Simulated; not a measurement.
Nudged elastic band run: Cl₃FH₂HfO

Input file:

```yaml
crystal:
  periodic: [false, false, false]
  atoms:
    - { symbol: Hf, position_ang: [-0.045236, 0.053846, -0.014525] }
    - { symbol: F, position_ang: [0.243813, 0.110338, 1.879632] }
    - { symbol: Cl, position_ang: [2.204218, -0.065059, -0.66818] }
    - { symbol: Cl, position_ang: [-0.737418, 2.068114, -1.00879] }
    - { symbol: Cl, position_ang: [-0.859551, -1.902613, -1.089932] }
    - { symbol: O, position_ang: [-2.157318, -0.092897, 0.983736] }
    - { symbol: H, position_ang: [-2.848648, -0.679013, 0.651733] }
    - { symbol: H, position_ang: [-2.165861, -0.122418, 1.949524] }
basis:
  gaussian: { orbitals: def2-SVP }
hamiltonian:
  xc: pbe0
neb:
  order_check: false
  images: 9
  f_tol: 0.05
  max_iterations: 60
  final_atoms:
    - { symbol: Hf, position_ang: [-0.42389362, -0.01891712, -0.24009401] }
    - { symbol: F, position_ang: [-0.41984639, 0.93630849, 1.89268882] }
    - { symbol: Cl, position_ang: [1.77693332, -0.72313368, 0.17010914] }
    - { symbol: Cl, position_ang: [-0.64563624, 2.14791832, -1.11533765] }
    - { symbol: Cl, position_ang: [-1.07308338, -1.36937396, -2.0390786] }
    - { symbol: O, position_ang: [-1.83679898, -0.65317456, 1.02353418] }
    - { symbol: H, position_ang: [-2.55666736, -1.28892685, 0.98442392] }
    - { symbol: H, position_ang: [-1.18700834, 0.33959736, 2.0069522] }
  initial_path:
    images:
      - { positions_ang: [[-0.045236, 0.053846, -0.014525], [0.243813, 0.110338, 1.879632], [2.204218, -0.065059, -0.66818], [-0.737418, 2.068114, -1.00879], [-0.859551, -1.902613, -1.089932], [-2.157318, -0.092897, 0.983736], [-2.848648, -0.679013, 0.651733], [-2.165861, -0.122418, 1.949524]] }
      - { positions_ang: [[-0.03481742, 0.0423068, -0.00845387], [0.18719229, 0.08751705, 1.97278032], [2.24325123, -0.05511485, -0.68977169], [-0.82058663, 2.06611499, -0.97634985], [-0.92225877, -1.93297705, -1.04131261], [-2.17716973, -0.07291337, 0.93067661], [-2.83757489, -0.66722313, 0.54864988], [-2.00403709, -0.09741245, 1.94697922]] }
      - { positions_ang: [[-0.02439884, 0.0307676, -0.00238275], [0.13057159, 0.0646961, 2.06592864], [2.28228445, -0.04517071, -0.71136339], [-0.90375525, 2.06411599, -0.94390969], [-0.98496654, -1.96334109, -0.99269322], [-2.19702145, -0.05292974, 0.87761721], [-2.82650177, -0.65543325, 0.44556675], [-1.84221318, -0.07240689, 1.94443444]] }
      - { positions_ang: [[-0.01398026, 0.01922839, 0.00368838], [0.07395088, 0.04187515, 2.15907696], [2.32131768, -0.03522656, -0.73295508], [-0.98692388, 2.06211698, -0.91146954], [-1.04767431, -1.99370514, -0.94407383], [-2.21687318, -0.0329461, 0.82455782], [-2.81542866, -0.64364338, 0.34248363], [-1.68038927, -0.04740134, 1.94188966]] }
      - { positions_ang: [[-0.00356168, 0.00768919, 0.00975951], [0.01733017, 0.0190542, 2.25222528], [2.3603509, -0.02528242, -0.75454677], [-1.07009251, 2.06011797, -0.87902939], [-1.11038208, -2.02406918, -0.89545444], [-2.23672491, -0.01296247, 0.77149843], [-2.80435554, -0.63185351, 0.23940051], [-1.51856535, -0.02239578, 1.93934488]] }
      - { positions_ang: [[0.0068569, -0.00385001, 0.01583064], [-0.03929054, -0.00376675, 2.3453736], [2.39938413, -0.01533827, -0.77613847], [-1.15326113, 2.05811896, -0.84658924], [-1.17308985, -2.05443323, -0.84683505], [-2.25657664, 0.00702116, 0.71843903], [-2.79328243, -0.62006363, 0.13631739], [-1.35674144, 0.00260977, 1.9368001]] }
      - { positions_ang: [[-0.07929321, -0.00686343, -0.03535429], [-0.11540171, 0.1842483, 2.25483664], [2.27489397, -0.15689735, -0.58688895], [-1.05173616, 2.07607883, -0.90033892], [-1.15308856, -1.91742137, -1.08528376], [-2.1726211, -0.12501798, 0.77945806], [-2.74595942, -0.75383628, 0.30593869], [-1.32279482, 0.07000729, 1.95083052]] }
      - { positions_ang: [[-0.16544331, -0.00987686, -0.08653922], [-0.19151288, 0.37226335, 2.16429969], [2.1504038, -0.29845643, -0.39763943], [-0.95021118, 2.09403871, -0.9540886], [-1.13308726, -1.78040952, -1.32373247], [-2.08866557, -0.25705713, 0.84047709], [-2.6986364, -0.88760892, 0.47556], [-1.2888482, 0.13740481, 1.96486094]] }
      - { positions_ang: [[-0.25159341, -0.01289028, -0.13772415], [-0.26762405, 0.5602784, 2.07376273], [2.02591364, -0.44001552, -0.20838991], [-0.8486862, 2.11199858, -1.00783829], [-1.11308597, -1.64339767, -1.56218118], [-2.00471004, -0.38909627, 0.90149612], [-2.65131339, -1.02138156, 0.64518131], [-1.25490158, 0.20480232, 1.97889136]] }
      - { positions_ang: [[-0.33774352, -0.0159037, -0.18890908], [-0.34373522, 0.74829345, 1.98322578], [1.90142348, -0.5815746, -0.01914039], [-0.74716122, 2.12995845, -1.06158797], [-1.09308468, -1.50638581, -1.80062989], [-1.92075451, -0.52113542, 0.96251515], [-2.60399037, -1.15515421, 0.81480261], [-1.22095496, 0.27219984, 1.99292178]] }
      - { positions_ang: [[-0.42389362, -0.01891712, -0.24009401], [-0.41984639, 0.93630849, 1.89268882], [1.77693332, -0.72313368, 0.17010914], [-0.64563624, 2.14791832, -1.11533765], [-1.07308338, -1.36937396, -2.0390786], [-1.83679898, -0.65317456, 1.02353418], [-2.55666736, -1.28892685, 0.98442392], [-1.18700834, 0.33959736, 2.0069522]] }
```

Launched with:

```bash
$ dft run input.yaml --threads 4 --pin off --max-ram 5120MiB --backend cpu --events-out ev --progress --plain --runs-dir out
```

Output, in part (warnings, iteration lines, the closing report on the highest movable image, with atoms numbered from 0):

```
NEB end point (image 0): max|allowed force component| = 2.305e-2 eV/Å (the criterion of neb.relax_end_points is 1.000e-2)
NEB end point (image 10): max|allowed force component| = 1.928e-2 eV/Å (the criterion of neb.relax_end_points is 1.000e-2)
NEB iter   1: max|band force component| = 4.241e0 eV/Å  barrier→ = 4.5368 eV  barrier← = 3.7413 eV  Δτ_max = 0.2000 Å  (317 SCF iters)
NEB iter   2: max|band force component| = 2.293e0 eV/Å  barrier→ = 2.0392 eV  barrier← = 1.2437 eV  Δτ_max = 0.1983 Å  (320 SCF iters)
NEB iter   3: max|band force component| = 2.578e0 eV/Å  barrier→ = 1.2124 eV  barrier← = 0.4169 eV  Δτ_max = 0.1008 Å  (303 SCF iters)
NEB iter   4: max|band force component| = 1.432e0 eV/Å  barrier→ = 0.9701 eV  barrier← = 0.1746 eV  Δτ_max = 0.0996 Å  (282 SCF iters)
NEB iter   5: max|band force component| = 1.529e0 eV/Å  barrier→ = 0.8624 eV  barrier← = 0.0669 eV  Δτ_max = 0.0497 Å  (281 SCF iters)
NEB iter   6: max|band force component| = 1.381e0 eV/Å  barrier→ = 0.8571 eV  barrier← = 0.0616 eV  Δτ_max = 0.1005 Å  (280 SCF iters)
NEB iter   7: max|band force component| = 1.210e0 eV/Å  barrier→ = 0.8513 eV  barrier← = 0.0558 eV  Δτ_max = 0.1024 Å  (276 SCF iters)
NEB iter   8: max|band force component| = 8.635e-1 eV/Å  barrier→ = 0.8326 eV  barrier← = 0.0371 eV  Δτ_max = 0.0999 Å  (281 SCF iters)
NEB iter   9: max|band force component| = 1.049e0 eV/Å  barrier→ = 0.8151 eV  barrier← = 0.0196 eV  Δτ_max = 0.0504 Å  (278 SCF iters)
NEB iter  10: max|band force component| = 5.954e-1 eV/Å  barrier→ = 0.8154 eV  barrier← = 0.0199 eV  Δτ_max = 0.0996 Å  (285 SCF iters)
NEB iter  11: max|band force component| = 5.607e-1 eV/Å  barrier→ = 0.8162 eV  barrier← = 0.0207 eV  Δτ_max = 0.0998 Å  (281 SCF iters)
NEB iter  12: max|band force component| = 3.826e-1 eV/Å  barrier→ = 0.8157 eV  barrier← = 0.0202 eV  CI = image 9  Δτ_max = 0.2000 Å  (282 SCF iters)
NEB iter  13: max|band force component| = 4.710e-1 eV/Å  barrier→ = 0.8312 eV  barrier← = 0.0357 eV  CI = image 9  Δτ_max = 0.1004 Å  (287 SCF iters)
NEB iter  14: max|band force component| = 3.379e-1 eV/Å  barrier→ = 0.8178 eV  barrier← = 0.0223 eV  CI = image 9  Δτ_max = 0.1008 Å  (279 SCF iters)
NEB iter  15: max|band force component| = 2.105e-1 eV/Å  barrier→ = 0.8154 eV  barrier← = 0.0199 eV  CI = image 9  Δτ_max = 0.1003 Å  (279 SCF iters)
NEB iter  16: max|band force component| = 2.633e-1 eV/Å  barrier→ = 0.8135 eV  barrier← = 0.0180 eV  CI = image 9  Δτ_max = 0.0497 Å  (281 SCF iters)
NEB iter  17: max|band force component| = 2.504e-1 eV/Å  barrier→ = 0.8122 eV  barrier← = 0.0166 eV  CI = image 9  Δτ_max = 0.0427 Å  (286 SCF iters)
NEB iter  18: max|band force component| = 1.172e-1 eV/Å  barrier→ = 0.8111 eV  barrier← = 0.0156 eV  CI = image 9  Δτ_max = 0.0249 Å  (273 SCF iters)
NEB iter  19: max|band force component| = 5.206e-2 eV/Å  barrier→ = 0.8104 eV  barrier← = 0.0149 eV  CI = image 9  Δτ_max = 0.0205 Å  (275 SCF iters)
NEB iter  20: max|band force component| = 5.526e-2 eV/Å  barrier→ = 0.8099 eV  barrier← = 0.0143 eV  CI = image 9  Δτ_max = 0.0103 Å  (284 SCF iters)
NEB iter  21: max|band force component| = 6.496e-2 eV/Å  barrier→ = 0.8096 eV  barrier← = 0.0141 eV  CI = image 9  Δτ_max = 0.0051 Å  (243 SCF iters)
NEB iter  22: max|band force component| = 4.353e-2 eV/Å  barrier→ = 0.8095 eV  barrier← = 0.0140 eV  CI = image 9  Δτ_max = 0.0102 Å  (463 SCF iters)
NEB iter  23: max|band force component| = 5.312e-2 eV/Å  barrier→ = 0.8095 eV  barrier← = 0.0140 eV  CI = image 9  Δτ_max = 0.0189 Å  (32 SCF iters)
NEB iter  24: max|band force component| = 3.978e-2 eV/Å  barrier→ = 0.8095 eV  barrier← = 0.0140 eV  CI = image 9  Δτ_max = 0.0000 Å  (502 SCF iters)
Total energy: -43647.23945180 eV, -1604.0064646922 hartree
Atom 0 at    -0.376255     0.041785    -0.202819 Å, force     0.009613    -0.001805    -0.000923 eV/Å
Atom 1 at    -0.459955     0.886795     1.856588 Å, force    -0.009487     0.010613    -0.001164 eV/Å
Atom 2 at     1.838075    -0.660842     0.091104 Å, force    -0.001281     0.000196    -0.000997 eV/Å
Atom 3 at    -0.580408     2.171645    -1.155087 Å, force    -0.001281     0.000535     0.001494 eV/Å
Atom 4 at    -1.123216    -1.351057    -1.936666 Å, force     0.000678    -0.001193     0.002471 eV/Å
Atom 5 at    -1.826952    -0.651003     1.067442 Å, force    -0.008221     0.011278    -0.003785 eV/Å
Atom 6 at    -2.560322    -1.271076     1.068370 Å, force    -0.005343    -0.002155     0.002796 eV/Å
Atom 7 at    -1.276968     0.204052     1.894266 Å, force     0.015322    -0.017469     0.000107 eV/Å
Dipole moment:    -0.560755    -0.280476     0.448427 e Å
```

The forces met the threshold. The band force fell under the threshold earlier too, but the program's further tests of the path sent the band on. A vibrational analysis at the climbing image gives one clearly imaginary mode, 290i cm⁻¹: a first-order saddle point. The orbitals stay closed-shell, which can raise the energy where a bond breaks towards radicals; this wasn't checked here.

Final band (atoms are numbered from 1 in the order of the input):

```
image  path coordinate (Å)  energy (eV)  O6–H8 (Å)  F2–H8 (Å)
    0                 0.00         0.00       0.97       2.42
    1                 0.36         0.00       0.97       2.43
    2                 0.71         0.03       0.97       2.39
    3                 1.07         0.06       0.97       2.38
    4                 1.42         0.08       0.97       2.36
    5                 1.78         0.09       0.97       2.33
    6                 2.14         0.12       0.97       2.09
    7                 2.49         0.24       0.98       1.78
    8                 2.85         0.56       1.05       1.41
    9                 3.20         0.81       1.31       1.07
   10                 3.51         0.80       1.54       0.98
```

Run time: 5.8 min on 4 threads of Intel(R) Xeon(R) 6975P-C (Granite Rapids) (shared host), peak memory 0.38 GiB.
